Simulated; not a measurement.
Yb47+, 23 electrons, occupied as [Ar] 3d5.

All-electron calculation, non-relativistic Kohn-Sham, r2SCAN, spin-polarised, spherical densities, point nucleus; open shells are filled with parallel spins first (spin-orbit coupling, left out, can overturn this in heavy ions); meta-GGA in the generalised Kohn-Sham scheme; relativity is left out, which matters for an element this heavy. Program: a radial shooting solver on a logarithmic mesh with Libxc functionals.

Energy parts (eV):
| part | energy |
|---|---|
| total | -314900.01 |
| kinetic | 314868.04 |
| electron-nucleus | -674643.71 |
| Hartree | 49814.05 |
| exchange-correlation | -4938.38 |

Orbitals (lengths in bohr, moments of r in powers of bohr; <r^-3> diverges for s and p1/2; r(90%) holds 90 % of the orbital's charge):
orbital  occ.  eigenvalue (eV)  <r^-3>       <r^4>  r(90%)
1s up       1        -59588.14       -   9.910e-07  0.0385
1s down     1        -59588.01       -   9.908e-07  0.0385
2s up       1        -11938.85       -   0.0001588   0.140
2s down     1        -11901.89       -   0.0001578   0.139
2p up       3        -11543.64   12000   0.0001003   0.125
2p down     3        -11517.65   12050  0.00009939   0.124
3s up       1        -4473.682       -    0.004585   0.322
3s down     1        -4445.654       -    0.004647   0.323
3p up       3        -4308.827    2864    0.003996   0.312
3p down     3        -4276.377    2817    0.004064   0.314
3d up       5        -4028.187   505.0    0.002534   0.280
3d down     0        -3983.416   501.0    0.002600   0.282

The highest occupied level is 3d up at -4028.2 eV. Summed over all electrons, <r^2> = 0.6809 bohr^2, which gives a Langevin (diamagnetic) susceptibility term of -0.539 x 10^-6 cm^3/mol. Spin moment in Bohr magnetons: 5.

The run behind this took 0.12 s (wall time) on one thread (processor not recorded).
